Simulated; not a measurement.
Reading a saddle point

A first-order saddle point of CH₆O₂Si, singlet, PBE0-D4/def2-TZVP, with one imaginary mode of 1162i cm⁻¹:

```xyz
10
angstrom
H -0.4245 1.1189 0.7387
Si 1.2471 0.4226 0.1100
C 0.2777 -1.2214 -0.1541
H 0.7537 -2.2158 -0.2268
O -0.9664 -1.2516 -0.2015
H -1.4263 -0.0872 0.1454
O -1.5442 0.9465 0.6068
H 2.6351 -0.0616 0.3960
H 1.2914 0.7699 -1.3571
H -1.8435 1.5797 -0.0573
```

Basis: def2-TZVPP and def2-QZVPP; cores frozen in the correlated methods. Extrapolation: Hartree–Fock as exp(−7.88 √X), correlation as X^−2.97.

Question: Which contacts change along the imaginary mode, and what lies on either side? (A judgement: the text doesn't fix the answer.)

Answer: The calculation gives: The step is CH₄OSi ([O][CH][SiH3]) + H₂O → CH₄OSi ([OH][CH][SiH2]) + H₂O, with the molecules in contact on both sides. Shortening one way: H1–O7, O5–H6; lengthening the same way: H1–Si2, H6–O7.
| pair | one side (Å) | saddle (Å) | other side (Å) |
| --- | --- | --- | --- |
| H1–O7 | 2.74 | 1.14 | 0.96 |
| O5–H6 | 1.85 | 1.30 | 0.98 |
| H1–Si2 | 1.48 | 1.92 | 3.89 |
| H6–O7 | 0.97 | 1.14 | 1.74 |

Question: Which side is lower, and how far does the saddle lie above each? (Judge from chemistry; the value comes from the calculation.)

Answer: By the calculation: The side with H1–Si2, H6–O7 short is lower by 0.925 eV; the saddle lies 1.964 eV above it and 1.038 eV above the other (CCSD(T) at an estimated basis limit (MP2 extrapolated from triple and quadruple zeta, plus CCSD(T) − MP2 in triple zeta); electronic energies).

No T1 diagnostic of these runs exceeds 0.018. The restricted Hartree–Fock reference is unstable towards an unrestricted one at one or more of these structures. A large double-excitation amplitude points to some diradical character; no triplet was computed.

Labels in which every atom is bracketed show which atoms are joined, not bond orders.

For scale, one of the runs: CCSD(T)/def2-TZVPP, 219 basis functions, launched by `dft run in.yaml --threads 4 --pin off --events-out ev --progress --plain --max-ram 9574MiB`. Hardware: 4 CPU threads of an Arm Neoverse V2, shared host. Wall time 62 s; peak host memory 3.4 GiB.
